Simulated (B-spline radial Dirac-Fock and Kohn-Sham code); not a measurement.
**Auger decay of the 3s hole in Md⁺**

System: the Md⁺ ion, [Rn] 5f13 7s1.

The run's input, task.json:

```json
{"items": [{
  "Z": 101,
  "q": 1,
  "cfg": [[1, 0, 2], [2, 0, 2], [2, 1, 6], [3, 0, 2], [3, 1, 6], [3, 2, 10], [4, 0, 2], [4, 1, 6], [4, 2, 10], [4, 3, 14], [5, 0, 2], [5, 1, 6], [5, 2, 10], [5, 3, 13], [6, 0, 2], [6, 1, 6], [7, 0, 1]],
  "A": 258,
  "rrms": 5.8921,
  "do": ["binding", "quiet", "decay"],
  "holes": ["K", "L1", "L2", "L3", "M1", "M2", "M3", "M4", "M5", "N1", "N2", "N3", "N4", "N5", "N6", "N7"]
}]}
```

Command: `python xray_run.py task.json out`

The computed values come from a radial finite-basis atomic code: a relativistic independent-particle model: LDA orbitals of the hole state, radiative multipoles to third order, Auger rates from the Coulomb interaction with a continuum orbital, Dirac-Fock energies. Kinetic energies are configuration averages from the vacuum level; the two-hole energies are estimated from single-hole states.

```
transition  kinetic energy (eV)  width (meV)  share (%)
   M1-M2O2                12.27          381        1.9
   M1-M2O3                116.1          410        2.0
   M1-M3N3                399.3          561        2.8
   M1-M4N1                460.4          559        2.7
   M1-M5N1                733.5          744        3.7
   M1-M3N5                787.2          546        2.7
   M1-M3N6                    –         4290       21.1
   M1-M3N7                    –         5060       24.8
   M1-M3O7               1852.6          404        2.0
   M1-M5N7                    –          379        1.9
```

A dash stands for an energy that rests on an unreliable hole state.

Coster-Kronig rates are the weakest part of this model and often come out 1.5 to 2.5 times too large. The listed channels hold 65 % of the non-radiative rate. Summed by principal shells, of 20.4 eV in all: MMN 71.5 %, MMO 17.5 %, MNN 6.6 %, MNO 2.2 %, MMP 1.7 %, MNP 0.2 %.
